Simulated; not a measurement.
Question: Species: Cn. Configuration: [Hg] 5f14 6p4 6d10 7s2 7d2 (a chosen configuration; the ground configuration is not known). Method: scalar-relativistic Kohn-Sham, PBE, spin-polarised, spherical densities, finite nucleus; open shells are filled with parallel spins first (spin-orbit coupling, left out, can overturn this in heavy ions); Fermi nuclear charge, rms radius 6.07 fm (estimated from 0.836 A^(1/3) + 0.57 fm); computed with a radial shooting solver on a logarithmic mesh with Libxc functionals. Some entries of the table are withheld. Estimate them.

orbital,occ.,eigenvalue (hartree),<r^2> (bohr^2)
1s up,1,-7062.085,0.0001407
1s down,1,-7062.078,0.0001407
2s up,1,-1438.021,0.002044
2s down,1,-1438.016,0.002044
2p up,3,-1080.763,0.002131
2p down,3,-1080.757,0.002131
3s up,1,-385.6989,0.01331
3s down,1,-385.6948,0.01331
3p up,3,-290.3908,0.01600
3p down,3,-290.3866,0.01600
3d up,5,-232.4583,0.01369
3d down,5,-232.4542,0.01369
4s up,1,-110.4639,0.05948
4s down,1,-110.4577,0.05948
4p up,3,-79.62763,0.07541
4p down,3,-79.62142,0.07541
4d up,5,-57.58747,0.08139
4d down,5,-57.58083,0.08138
4f up,7,-37.12393,0.07360
4f down,7,-37.11762,0.07359
5s up,1,-29.02264,0.2295
5s down,1,-29.00980,0.2295
5p up,3,-18.76994,0.3086
5p down,3,-18.75862,0.3085
5d up,5,-10.75441,0.3964
5d down,5,-10.74002,0.3956
6s up,1,-5.72122,0.9468
6s down,1,-5.66565,0.9448
5f up,7,-3.42148,0.5789
5f down,7,-3.39522,0.5754
6p up,3,-2.93453,(1)
6p down,1,-2.87210,(2)
6d up,5,-0.85971,2.815
6d down,5,-0.81941,2.892
7s up,1,-0.75390,5.277
7s down,1,-0.74245,5.321
7d up,2,-0.04996,51.74

Answer: 
(1) 6p up <r^2> (bohr^2): 1.468
(2) 6p down <r^2> (bohr^2): 1.477

Run time: the calculation behind this took 0.52 s of wall time on one thread (processor not recorded).
